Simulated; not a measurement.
Program: an electronic-structure code. Geometries: PBE0-D4/def2-TZVP. ΔE: electronic, gas phase. CCSD(T)/CBS is the MP2 limit (def2-TZVPP, def2-QZVPP) plus CCSD(T) − MP2 in def2-TZVPP, frozen cores. This one scheme is used for every species. DFT in def2-TZVPP. Each species was taken in one conformer, which may not be the lowest.

`CO[SiH](O)O[SiH3]` + H₂S → `CO[SiH](O)S` + `O[SiH3]`  (ligand exchange at the Si–O bond)

**Question.** Is it downhill or uphill in electronic energy at CCSD(T)/CBS, and by how much? (Best estimate.)

**Answer.** The calculation gave: Uphill: ΔE = +17.4 kcal/mol.

**Question.** What do these levels give: PBE-D4, r2SCAN-D4, ωB97X-V, ωB97M-V, B2PLYP, PBE, r2SCAN, HF/def2-TZVPP, SCS-MP2/def2-TZVPP, HF/def2-QZVPP, SCS-MP2/def2-QZVPP, MP2/CBS(def2)? (Estimate.)

**Answer.** Computed: PBE-D4 13.4, r2SCAN-D4 16.4, ωB97X-V 17.0, ωB97M-V 17.1, B2PLYP 17.8, PBE 13.1, r2SCAN 16.2, HF/def2-TZVPP 22.1, SCS-MP2/def2-TZVPP 18.4, HF/def2-QZVPP 22.7, SCS-MP2/def2-QZVPP 18.1, MP2/CBS(def2) 16.4 kcal/mol.

Largest T1 diagnostic among the species: 0.011.

In def2-TZVPP, CCSD(T) changes the Hartree–Fock value by −3.9 kcal/mol (the triples alone add −0.9 kcal/mol) and MP2 changes it by −5.0 kcal/mol. From PBE to PBE0 (25 % exact exchange), in def2-TZVPP and without D4, ΔE moves by +1.5 kcal/mol.

Wall times of runs on species here: PBE0-D4/def2-TZVP relaxation (4 runs), 0.6 s to 2.2 min each. They ran on 2 to 4 threads of AMD EPYC 7R13 or Arm Neoverse V1 (where recorded), plus one NVIDIA H100 GPU for one of the runs. Some shared hosts and GPUs; development build.
